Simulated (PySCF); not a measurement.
# Finite-field polarisability of P⁻ (phosphorus, charge -1)

[Ne] 3s2 3p4, high-spin 3P determinant. All numbers are calculated (PySCF 2.14, scalar relativity by spin-free X2C-1e, in x2c-QZVPPall with one added diffuse shell each of s, p, d, f type (10s7p5d3f1g, 86 functions)). Frozen: [Ne]. Energy changes in a uniform field (μhartree):

```csv
axis,F (au),HF,MP2,CCSD,CCSD(T)
x,0.0019,-101.960,-110.401,-109.671,-112.591
x,0.0038,-408.129,-441.978,-439.100,-450.814
y,0.0014,-99.314,-106.272,-105.271,-109.001
y,0.0028,-398.738,-424.525,-421.900,-436.607
```

By symmetry the remaining axis equals x.

(1) Derive α along x at CCSD(T) from the two fields.

(2) And the mean polarisability at each level?

The polarisability of an anion needs two sets of diffuse s and p functions; this basis lacks them, so these values show the method and not the converged property.

Answers

(1) With ΔE = −αF²/2 − γF⁴/24, α = −(16 ΔE(F) − ΔE(2F))/(6F²) = 62.36 bohr³.

(2) The components xx, yy, zz at CCSD(T) are 62.36, 111.2, 62.36, the third axis being equal by symmetry to one of the two computed. Means: HF 71.39, MP2 76.93, CCSD 76.28, CCSD(T) 78.63 bohr³.
